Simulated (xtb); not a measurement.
Al2Br2Cl4, singlet, at a GFN2-xTB geometry (such geometries of metal compounds can be far from the true shape).

xtb was given this input:
```
$ xtb mol.xyz --gfn 2 --json

# file mol.xyz
8

Al     1.71715213     0.00333849    -0.11548338
Al    -1.68837501    -0.00361759     0.12500865
Br    -0.02291585     1.78139618    -0.45752693
Cl     2.08897660     0.00004350     1.87081272
Cl     2.81622403     0.01114722    -1.80459514
Br    -0.01360795    -1.78373263    -0.45021681
Cl    -1.77749826     0.00983099     2.14378603
Cl    -3.01360150    -0.01850979    -1.39326023
```

### Question
What does this run give for the HOMO-LUMO gap, dipole moment?

### Answer

| Item | Value |
|---|---|
| HOMO-LUMO gap | 6.16 eV |
| dipole moment | 1.66 D |
